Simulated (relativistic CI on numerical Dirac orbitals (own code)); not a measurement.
Radial parameters of Fm88+

Calculated at this level of theory: Dirac-Coulomb-Breit CI, orbitals from a KLI potential per configuration, model QED, unscaled Slater integrals (own radial code, finite nucleus).

Slater integrals F^k, G^k are unscaled and averaged over j, outside the closed core [Ne]; ζ comes from projecting the Hamiltonian with its Breit term on Σ l·s of the shell.

- 3s3p: G^1(3s,3p) = 1.0062e+06, ζ(3p) = 8.8261e+06 cm⁻¹; <r>(3s) = 0.1207, <r^2>(3s) = 0.01679, <r>(3p) = 0.1226, <r^2>(3p) = 0.01758 (bohr units).
- 3p²: F^2(3p,3p) = 774400, ζ(3p) = 8.8276e+06 cm⁻¹; <r>(3p) = 0.1226, <r^2>(3p) = 0.01759 (bohr units).
- 3s3d: G^2(3s,3d) = 674680, ζ(3d) = 1.0685e+06 cm⁻¹; <r>(3s) = 0.1207, <r^2>(3s) = 0.01679, <r>(3d) = 0.111, <r^2>(3d) = 0.01421 (bohr units).

Averages of the first 10 configurations, taken without configuration mixing, which lowers the lowest level and can move excited configurations by several eV; other configurations of the list can lie among them:

```tsv
Configuration	Parity	States	Average energy above the lowest level (eV)
3s²	even	1	4.6
3s3p	odd	12	1348.8
3p²	even	15	2728.3
3s3d	even	20	2393.4
3d²	even	45	4800.1
3p3d	odd	60	3757.5
3p4s	odd	12	8256.5
3s4s	even	4	6886.0
3d4s	even	20	9283.8
3s4p	odd	12	7445.7
```

Run time: the calculation behind this took 0.47 s of wall time on one thread (processor not recorded).
